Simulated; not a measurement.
[(Me)3Hf]2S (C6H18Hf2S). Charge 0, multiplicity 1. Geometry r2SCAN-D4/def2-SVP; atoms count from 1.

```
atom    x (Å)    y (Å)    z (Å)
 Hf1   1.3345  -1.2995  -0.5726
  C2   1.9321  -3.1303  -1.6535
  C3   3.1365  -0.5614   0.4758
  C4   0.7736   0.1790  -2.1194
  S5  -0.5688  -1.7179   0.9094
 Hf6  -1.5918   0.5064   0.9919
  C7  -0.0242   2.0672   1.0093
  C8  -2.7637   0.7784   2.8435
  C9  -2.9711   0.9177  -0.6872
 H10   2.7478  -2.9062  -2.3704
 H11   2.3070  -3.9139  -0.9680
 H12   1.0986  -3.5711  -2.2318
 H13   2.9565  -0.2858   1.5312
 H14   3.9162  -1.3495   0.4745
 H15   3.5727   0.3237  -0.0265
 H16   0.5947  -0.3447  -3.0797
 H17  -0.1348   0.7749  -1.9085
 H18   1.5965   0.9008  -2.2885
 H19   0.9928   1.7196   0.7448
 H20   0.0442   2.5081   2.0240
 H21  -0.2733   2.8899   0.3111
 H22  -2.1430   0.6830   3.7541
 H23  -3.2247   1.7865   2.8635
 H24  -3.5850   0.0420   2.9271
 H25  -4.0173   0.8854  -0.3217
 H26  -2.8953   0.1914  -1.5170
 H27  -2.8108   1.9262  -1.1154
```

In the def2 sets Hf takes a core potential; there is no spin–orbit coupling.

Question: Estimate the Mulliken populations from the PBE0/def2-TZVP orbitals of the program.

Answer: 
```tsv
atom	charge (e)	d electrons
Hf1	1.15	1.79
C2	-0.73	–
C3	-0.76	–
C4	-0.74	–
S5	-0.65	–
Hf6	1.14	1.79
C7	-0.74	–
C8	-0.73	–
C9	-0.76	–
H10	0.15	–
H11	0.15	–
H12	0.16	–
H13	0.16	–
H14	0.16	–
H15	0.15	–
H16	0.16	–
H17	0.17	–
H18	0.16	–
H19	0.17	–
H20	0.16	–
H21	0.16	–
H22	0.16	–
H23	0.15	–
H24	0.16	–
H25	0.16	–
H26	0.16	–
H27	0.15	–
```
Mulliken values depend strongly on the basis.

Question: And the Mayer bond orders between heavy atoms (over 0.3)?

Answer: Hf1–C2 0.94 (2.21 Å); Hf1–C3 0.95 (2.21 Å); Hf1–C4 0.93 (2.21 Å); Hf1–S5 1.08 (2.45 Å); S5–Hf6 1.08 (2.45 Å); Hf6–C7 0.94 (2.21 Å); Hf6–C8 0.94 (2.21 Å); Hf6–C9 0.95 (2.21 Å).
